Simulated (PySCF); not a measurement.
Acid–base and redox partners of c1ccsc1. Isolated molecules, 0 K electronic values unless said otherwise. One relaxed conformer stands for each flexible species; it need not be the lowest. Strings in code marks are SMILES.

The adiabatic electron affinity (no zero-point term) from two functionals at the same geometries (B3LYP-D3(BJ)/def2-TZVP), both in PySCF: PBE-D3(BJ)/def2-TZVP and TPSSh-D3(BJ)/def2-TZVP. 

```tsv
species	PBE-D3(BJ)/def2-TZVP (eV)	TPSSh-D3(BJ)/def2-TZVP (eV)
proton added at C1 (`C1=CS[CH+]C1` (not the most basic site))	6.33	6.42
proton added at C3 (`C1=CSC[CH+]1`)	6.42	6.48
proton added at S4 (`c1[sH+]ccc1` (not the most basic site))	5.73	5.63
```

Over these rows, drawn at random from the members with no instability flagged (it was tested for open shells, ions and some series alone), PBE minus TPSSh-D3(BJ): mean -0.01 eV, from -0.09 eV to +0.10 eV.
